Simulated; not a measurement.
All-electron atom: Bh25+ in [Xe] 4f14 5d(3/2: 4, 5/2: 5) 5f(5/2: 3, 7/2: 0) 6s2 (not the ground configuration). Method: Dirac Kohn-Sham, relativistic LDA (MacDonald-Vosko exchange, VWN5 correlation), spin-unpolarised, spherical densities, finite nucleus; Fermi nuclear charge, rms radius 5.97 fm (estimated from 0.836 A^(1/3) + 0.57 fm); computed with a radial shooting solver on a logarithmic mesh with Libxc functionals.

Normalised radial functions P(r) = r R(r) (large component), r in bohr:

| r | 5p1/2 |
|---|---|
| 0.001845 | 0.1164 |
| 0.002797 | 0.1643 |
| 0.004207 | 0.2316 |
| 0.006377 | 0.3256 |
| 0.009589 | 0.4372 |
| 0.01454 | 0.5334 |
| 0.02186 | 0.5150 |
| 0.03287 | 0.2403 |
| 0.04983 | -0.3344 |
| 0.07494 | -0.7464 |
| 0.1136 | -0.1874 |
| 0.1708 | 0.9337 |
| 0.259 | 0.4520 |
| 0.3894 | -1.3754 |
| 0.5856 | -1.4821 |
| 0.8877 | -0.3935 |
| 1.335 | -0.0237 |
| 2.024 | -0.0002 |

5p1/2: eigenvalue -1118.9 eV, 3 radial nodes at r = 0.0398, 0.121, 0.287 bohr, <r> = 0.496 bohr, 90 % of the charge inside 0.701 bohr.

The run behind this took 0.2 s of wall time on one thread (processor not recorded).
